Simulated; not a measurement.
`N=C([SiH3])[SeH]` + `N=C(O)F` → `O/C(F)=N/[SiH3]` + `N=C[SeH]`  (ligand exchange at the Si–C bond)

Isolated molecules relaxed with PBE0-D4/def2-TZVP; ΔE leaves out vibrations. CCSD(T)/CBS is the MP2 limit (def2-TZVPP, def2-QZVPP) plus CCSD(T) − MP2 in def2-TZVPP, frozen cores. Functionals use def2-TZVPP. B3LYP here is the variant with VWN-RPA as its local correlation; programs differ in this. For Se outer-core shells are correlated without core-valence functions, which leaves a few kJ/mol of doubt a bond. Scalar relativity is left out up to krypton. Each species was taken in one conformer, which may not be the lowest.

```tsv
level	ΔE (kJ/mol)	difference from CCSD(T)/CBS
B3LYP-D4	-54.6	-3.4
ωB97X-V	-55.8	-4.6
PBE	-48.7	2.5
PBE0	-53.0	-1.8
HF/def2-TZVPP	-71.6	-20.4
SCS-MP2/def2-TZVPP	-57.3	-6.1
CCSD/def2-TZVPP	-55.2	-4.0
HF/def2-QZVPP	-72.1	-20.9
SCS-MP2/def2-QZVPP	-57.0	-5.8
MP2/CBS(def2)	-54.3	-3.1
CCSD(T)/CBS	-51.2	0
```

Largest T1 diagnostic among the species: 0.013.

From PBE to PBE0 (25 % exact exchange), in def2-TZVPP and without D4, ΔE moves by −4.3 kJ/mol. The D4 term adds +4.9 kJ/mol with B3LYP and +2.5 kJ/mol with PBE0; it sums over pairs of atoms, weighted by their polarisabilities, and B3LYP, whose exchange is more repulsive, gets the larger term.

CCSD(T)/CBS has its own doubt, a few kJ/mol and more with outer-core shells, so smaller differences from it don't rank the levels.

Wall-clock times of runs on species here (6 to 9 atoms): PBE0-D4/def2-TZVPP single point (4 runs), 1.2 to 3.1 s each; wB97X-V/def2-TZVPP single point (4 runs), 3.7 to 7.5 s each; PBE0-D4/def2-TZVP relaxation (4 runs), 13 s to 2.5 min each; CCSD(T)/def2-TZVPP single point (4 runs), 21 s to 2.1 min each. They ran on 2 to 4 threads of AMD EPYC 7B13 or Arm Neoverse V2. The hosts were shared with other jobs. The program was a development build.
